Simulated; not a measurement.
`C[B]([GeH3])[AlH][F]` + `B[SiH2]N[SiH3]` → `C[B]([AlH2])[GeH3]` + `B[SiH2]N[SiH2]F`  (redistribution)

Computed with an electronic-structure code on PBE0-D4/def2-TZVP structures; ΔE is electronic, products minus reactants. CBS: MP2 limit from def2 TZ/QZ plus the TZ coupled-cluster correction, frozen cores. Functionals use def2-TZVPP. For Ge outer-core shells are correlated without core-valence functions, which leaves a few kJ/mol of doubt a bond. Scalar relativity is left out up to krypton. One conformer a species, not always the lowest.

CCSD(T)/CBS gives +0.43 eV.

Another level gave +0.43 eV. Which?
A. B2PLYP/def2-TZVPP
B. HF/def2-TZVPP
C. r2SCAN-D4/def2-TZVPP
D. MP2/def2-TZVPP

D. MP2/def2-TZVPP 0.43, r2SCAN-D4 0.36, B2PLYP 0.47, HF/def2-TZVPP 0.57 eV.

Largest T1 diagnostic among the species: 0.013.

In def2-TZVPP, CCSD(T) changes the Hartree–Fock value by −0.15 eV (the triples alone add −0.03 eV) and MP2 changes it by −0.14 eV. The D4 term adds −0.07 eV with B3LYP and −0.03 eV with PBE0; it sums over pairs of atoms, weighted by their polarisabilities, and B3LYP, whose exchange is more repulsive, gets the larger term.

B3LYP here is the variant with VWN-RPA as its local correlation; programs differ in this.

CCSD(T)/CBS has its own doubt, a few kJ/mol and more with outer-core shells, so smaller differences from it don't rank the levels.

Wall times of runs on species here (12 atoms): PBE0-D4/def2-TZVPP single point (4 runs), 3.2 to 6 s each; r2SCAN-D4/def2-TZVPP single point (4 runs), 5 to 9 s each; CCSD(T)/def2-TZVPP single point (4 runs), 1.9 to 6.9 min each; PBE0-D4/def2-TZVP vibrational analysis (3 runs), 2.2 to 4.2 min each. They ran on 4 threads of Arm Neoverse V1 or Arm Neoverse V2 (where recorded). Some hosts were shared with other jobs. The program was a development build.
